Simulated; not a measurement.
Program: an electronic-structure code.

Input file:

```yaml
crystal:
  periodic: [false, false, false]
  atoms:
    - { symbol: Zr, position_ang: [-0.013163, -0.093383, 0.020656] }
    - { symbol: Cl, position_ang: [-0.048257, -0.028475, 2.399806] }
    - { symbol: F, position_ang: [1.74163, 0.1601, -0.715671] }
    - { symbol: O, position_ang: [-1.169764, 1.289185, -0.612068] }
    - { symbol: H, position_ang: [-1.983721, 1.764131, -0.815061] }
    - { symbol: F, position_ang: [-0.813973, -1.754853, -0.475108] }
basis:
  gaussian: { orbitals: def2-SVP }
hamiltonian:
  xc: pbe
md:
  timestep: 1.0
  n_steps: 25
  ensemble: nvt_nose_hoover
  temperature: 300.0
  initial_velocities: maxwell_boltzmann
  seed: 788753
  masses: [{ species: Zr, mass: 0.0 }]
```

Launched with:

```bash
$ dft run input.yaml --threads 1 --pin off --max-ram 2048MiB --backend cpu --events-out ev --progress --plain --runs-dir out
```

Q: Does this input run?

A: The input was rejected before any iteration.

```
Error: invalid value for `md.masses[].mass`: must be finite and > 0; got 0 u
```

Cost: the PBE/def2-SVP dynamics run behind this (6 atoms in its input) lasted 0.03 s of wall time on one thread of Arm Neoverse V2. The host was shared, and the program was a development build.
